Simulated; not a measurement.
Reactions of CH6BClSn (`B[CH2][SnH2][Cl]`).

Isolated molecules relaxed with PBE0-D4/def2-TZVP; ΔE leaves out vibrations. CBS: MP2 limit from def2 TZ/QZ plus the TZ coupled-cluster correction, frozen cores. This one scheme is used for every species. Functionals use def2-TZVPP. B3LYP here is the variant with VWN-RPA as its local correlation; programs differ in this. def2 core potentials past Kr. For Se, Sn outer-core shells are correlated without core-valence functions, which leaves a few kJ/mol of doubt a bond. Scalar relativity is left out up to krypton. One conformer a species, not always the lowest. Close contacts that the SMILES don't draw, and that count in the energies: Cl···B 2.10 Å in `[BH2][SnH2][CH2]Cl`.

```
                                                                      reaction  r2SCAN-D4 (kJ/mol)  B3LYP-D4 (kJ/mol)  MP2/CBS(def2) (kJ/mol)  CCSD(T)/CBS(def2) (kJ/mol)
                          `B[CH2][SnH2][Cl]` + H₂Se → `[Cl][SnH2][SeH]` + `BC`                 -68                -70                     -65                         -63
                     `B[CH2][SnH2][Cl]` + `N=C=O` → `O=C=[N][SnH2][Cl]` + `BC`                 -30                -34                     -29                         -30
                 `B[CH2][SnH2][Cl]` + `O[SiH3]` → `[SiH3][O][SnH2][Cl]` + `BC`                 -27                -31                     -20                         -25
                            `B[CH2][SnH2][Cl]` + H–F → `B[CH2][SnH2][F]` + HCl                  31                 33                      46                          40
                     `B[CH2][SnH2][Cl]` + `CC=N` → `BN=CC` + `[CH3][SnH2][Cl]`                -104               -106                     -89                         -89
                          `B[CH2][SnH2][Cl]` + CH₄ → `B[CH2][SnH2][CH3]` + HCl                 120                120                     113                         112
`B[CH2][SnH2][Cl]` + `[OH][Al]([F])[SH]` → `BC[O][Al]([F])[SH]` + `[Cl][SnH3]`                 117                109                     144                         130
                                `B[CH2][SnH2][Cl]` + H₂ → `B[CH2][SnH3]` + HCl                  78                 77                      87                          78
         `B[CH2][SnH2][Cl]` + `CCO[SiH3]` → `BC(C)O[SiH3]` + `[CH3][SnH2][Cl]`                  41                 38                      44                          41
                                     `B[CH2][SnH2][Cl]` → `[BH2][SnH2][CH2]Cl`                 205                210                     209                         206
```

Largest T1 diagnostic: 0.018, for `N=C=O`.

Wall times of runs on species here (2 to 14 atoms): PBE0-D4/def2-TZVPP single point (24 runs), 0.05 to 4 s each; r2SCAN-D4/def2-TZVPP single point (24 runs), 0.2 to 6 s each; B3LYP-D4/def2-TZVPP single point (24 runs), 0.1 to 6.5 s each; PBE0-D4/def2-TZVP relaxation (24 runs), 0.15 s to 2.1 min each; CCSD(T)/def2-TZVPP single point (24 runs), 0.1 s to 4.7 min each; PBE0-D4/def2-TZVP vibrational analysis (20 runs), 0.15 s to 4 min each. They ran on 2 to 4 threads of various AMD EPYC, Arm Neoverse and Intel Xeon processors (where recorded). Some hosts were shared, and the program was a development build.
